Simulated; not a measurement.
Pu73+, configuration [Ar] 3d3. All-electron calculation, Dirac Kohn-Sham, LB94 model potential, spin-unpolarised, spherical densities, finite nucleus; open shells fill j = l - 1/2 first; Fermi nuclear charge, rms radius 5.8948 fm. Program: a radial shooting solver on a logarithmic mesh with Libxc functionals.

Unscreened Slater integrals over Kohn-Sham orbitals (eV). Large and small components are both included. Empty in this configuration: 3d5/2.

\begin{tabular}{lr}
integral & value \\ \hline
F0(3d3/2,3d3/2) & 201.68 \\
F2(3d3/2,3d3/2) & 103.06 \\
F0(3d3/2,3p3/2) & 182.01 \\
F2(3d3/2,3p3/2) & 84.487 \\
G1(3d3/2,3p3/2) & 84.319 \\
G3(3d3/2,3p3/2) & 57.177 \\
F0(3d3/2,3p1/2) & 195.15 \\
G1(3d3/2,3p1/2) & 106.11 \\
F0(3d3/2,3s1/2) & 187.42 \\
G2(3d3/2,3s1/2) & 73.896 \\
F0(3d3/2,3d5/2) & 197.68 \\
F2(3d3/2,3d5/2) & 101.65 \\
G2(3d3/2,3d5/2) & 98.190 \\
G4(3d3/2,3d5/2) & 63.545 \\
F0(3p3/2,3p3/2) & 170.79 \\
F2(3p3/2,3p3/2) & 84.284 \\
F0(3p3/2,3p1/2) & 180.68 \\
G2(3p3/2,3p1/2) & 82.688 \\
F0(3p3/2,3s1/2) & 174.74 \\
G1(3p3/2,3s1/2) & 111.93 \\
F0(3p3/2,3d5/2) & 179.13 \\
F2(3p3/2,3d5/2) & 85.060 \\
G1(3p3/2,3d5/2) & 87.281 \\
G3(3p3/2,3d5/2) & 59.240 \\
F0(3p1/2,3p1/2) & 193.51 \\
F0(3p1/2,3s1/2) & 185.64 \\
G1(3p1/2,3s1/2) & 112.61 \\
F0(3p1/2,3d5/2) & 191.53 \\
G3(3p1/2,3d5/2) & 68.475 \\
F0(3s1/2,3s1/2) & 179.50 \\
F0(3s1/2,3d5/2) & 184.34 \\
G2(3s1/2,3d5/2) & 75.498 \\
F0(3d5/2,3d5/2) & 194.00 \\
F2(3d5/2,3d5/2) & 100.62 \\
F4(3d5/2,3d5/2) & 65.171 \\
\end{tabular}

Run time: the run behind this took 0.07 s (wall time) on one thread (processor not recorded).
